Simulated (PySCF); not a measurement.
C₂H₁₀AlNO (SMILES CNC.[OH][AlH2]), singlet, at a GFN2-xTB geometry (such geometries of metal compounds can be far from the true shape).

PySCF was given this input:
```python
from pyscf import gto, scf, dft, solvent

mol = gto.Mole()
mol.atom = '''
    Al   -0.296748   -0.613843   -1.019145
    H     0.894896   -1.600035   -0.876073
    H    -1.748934   -1.145897   -0.852232
    O    -0.096898    0.673129   -2.032911
    H     0.012401    1.342588   -2.692117
    C     1.111452    0.944050    1.040623
    N    -0.157751    0.257641    0.859250
    C    -0.371844   -0.768108    1.867348
    H     1.220532    1.353912    2.050297
    H     1.915449    0.233301    0.851377
    H     1.192310    1.747352    0.311193
    H    -0.913870    0.937018    0.927145
    H    -0.374971   -0.358661    2.882531
    H     0.420975   -1.509038    1.779861
    H    -1.319270   -1.264749    1.667615
'''
mol.basis = '6-31g'
mol.charge = 0
mol.spin = 0
mol.verbose = 4
mol.build()

mf = dft.RKS(mol)
mf.xc = 'b3lyp'
mf = mf.PCM()
mf.with_solvent.method = 'IEF-PCM'
mf.with_solvent.eps = 4.7113
mf.with_solvent.r_probe = 0.5
mf.kernel()
```

Task: What does this run give for the number of basis functions, total energy, nuclear repulsion energy, Mulliken (on the basis functions themselves) charges in atom order?

Result: 
```yaml
number_of_basis_functions: 69
total_energy: -909.243651 Ry
nuclear_repulsion_energy: 247.8227 Eh
Mulliken (on the basis functions themselves) charges in atom order: Al1 0.90, H2 -0.28, H3 -0.28, O4 -0.95, H5 0.39, C6 -0.25, N7 -0.71, C8 -0.26, H9 0.16, H10 0.19, H11 0.19, H12 0.36, H13 0.16, H14 0.19, H15 0.19
```

Task: Roughly what does it cost on one core?

Result: very roughly 50 core-seconds.
